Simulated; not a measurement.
Fl0.6+, configuration [Rn] 5f14 6d10 7s2 7p1.4 (fractional occupations, a model configuration).

Method: scalar-relativistic Kohn-Sham, PBE, spin-unpolarised, spherical densities, finite nucleus; Fermi nuclear charge, rms radius 6.1 fm (estimated from 0.836 A^(1/3) + 0.57 fm); computed with a radial shooting solver on a logarithmic mesh with Libxc functionals.

Energy parts (eV):
part                       energy
total                 -1339635.56
kinetic                1802131.30
electron-nucleus      -3595667.06
Hartree                 473120.34
exchange-correlation    -19220.14

Orbitals (lengths in bohr, moments of r in powers of bohr; <r^-3> diverges for s and p1/2; r(90%) holds 90 % of the orbital's charge):
| orbital | occ. | eigenvalue (eV) | <r^-3> | r(90%) | <r^2> |
|---|---|---|---|---|---|
| 1s | 2 | -201832.0 | - | 0.0181 | 0.0001318 |
| 2s | 2 | -41466.36 | - | 0.0631 | 0.001911 |
| 2p | 6 | -30736.69 | 126700 | 0.0669 | 0.002035 |
| 3s | 2 | -11167.44 | - | 0.154 | 0.01249 |
| 3p | 6 | -8312.819 | 33620 | 0.172 | 0.01526 |
| 3d | 10 | -6644.489 | 2867 | 0.164 | 0.01310 |
| 4s | 2 | -3223.047 | - | 0.318 | 0.05575 |
| 4p | 6 | -2300.300 | 9840 | 0.361 | 0.07157 |
| 4d | 10 | -1666.134 | 793.2 | 0.381 | 0.07731 |
| 4f | 14 | -1086.432 | 186.2 | 0.373 | 0.06955 |
| 5s | 2 | -855.1408 | - | 0.614 | 0.2136 |
| 5p | 6 | -546.7706 | 2849 | 0.718 | 0.2898 |
| 5d | 10 | -314.2533 | 204.2 | 0.822 | 0.3700 |
| 5f | 14 | -102.6347 | 35.84 | 1.01 | 0.5238 |
| 6s | 2 | -166.5618 | - | 1.24 | 0.8674 |
| 6p | 6 | -81.7100 | 595.8 | 1.57 | 1.366 |
| 6d | 10 | -21.3280 | 26.24 | 2.29 | 2.724 |
| 7s | 2 | -19.5165 | - | 3.10 | 5.179 |
| 7p | 1.4 | -6.6795 | 47.18 | 5.01 | 12.83 |

The highest occupied level is 7p at -6.680 eV. The density falls to 0.001 e/bohr^3 at r = 4.51 bohr.

The calculation behind this took 0.2 s of wall time on one thread (processor not recorded).
